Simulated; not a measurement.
Results of a calculation; reference values are marked as such.
Initial-state core-level shifts of neutral flerovium when its valence configuration changes from [Rn] 5f14 6d10 7s2 7p2. Code: a radial shooting solver on a logarithmic mesh with Libxc functionals. Model: scalar-relativistic Kohn-Sham, r2SCAN, spin-unpolarised, spherical densities, finite nucleus; meta-GGA in the generalised Kohn-Sham scheme; Fermi nuclear charge, rms radius 6.1 fm (estimated from 0.836 A^(1/3) + 0.57 fm). Shifts are changes of the shell-averaged eigenvalues in eV (positive: less bound); the change of the density at the nucleus, which sets a Mossbauer isomer shift, is in e/bohr^3, on a base of 4.886e+07.

| valence | 2s | 2p | 5p | 5d | density at nucleus |
|---|---|---|---|---|---|
| 5f13 6d10 7s2 7p3 | -14.762 | -14.796 | -13.524 | -12.788 | +1579 |
| 5f14 6d10 7s1 7p3 | -2.363 | -2.359 | -2.385 | -2.373 | -2701 |
| 5f13.5 6d10 7s1.5 7p3 | -8.511 | -8.525 | -7.925 | -7.554 | -615 |
| 5f14 6d9 7s2 7p3 | -4.803 | -4.807 | -4.680 | -4.674 | +463 |
| 5f14 6d8 7s2 7p4 | -9.597 | -9.606 | -9.319 | -9.303 | +934 |
| 5f14 6d10 7p4 | -4.583 | -4.574 | -4.627 | -4.602 | -5591 |
| 5f14 6d7 7s2 7p5 | -14.404 | -14.418 | -13.937 | -13.909 | +1408 |
| 5f14 6d8 7p6 | -13.838 | -13.838 | -13.578 | -13.533 | -5380 |
| 5f14 6d8 7s0.5 7p5.5 | -12.807 | -12.810 | -12.543 | -12.505 | -3746 |

Cost: 10 timed runs behind this needed 0.18 to 0.19 s of wall time each (median 0.18 s), on one thread (processor not recorded).
